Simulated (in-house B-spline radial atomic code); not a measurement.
The outermost shell (largest non-relativistic mean radius) with and without relativity; Dirac values are averaged over j. Computed with an all-electron radial atomic-structure program (B-spline basis): non-relativistic Hartree-Fock and Dirac-Hartree-Fock, averages of the configuration (point nuclei without relativity, finite nuclei with it).

```
 ion           configuration  outermost shell  radius non-relativistic (bohr)  radius Dirac (bohr)  radius change (%)  level non-relativistic (eV)  level Dirac (eV)  spin-orbit splitting (eV)
Zn3+                [Ar] 3d9               3d                         0.80648              0.80966            0.39523                      -63.245           -62.793                    0.43749
Te3+       [Kr] 4d10 5s2 5p1               5p                          2.2848               2.2587            -1.1422                      -35.990           -36.245                     1.1491
Gd3+                [Xe] 4f7               5p                           1.579               1.5397            -2.4938                      -56.864            -58.28                     4.7707
Rn3+  [Xe] 4f14 5d10 6s2 6p3               6p                          2.2465               2.1667            -3.5522                      -38.352           -39.422                     4.9909
```

Cost: 8 timed runs behind this took 0.05 to 1.8 s of wall time each (median 0.7 s), on one thread (processor not recorded).
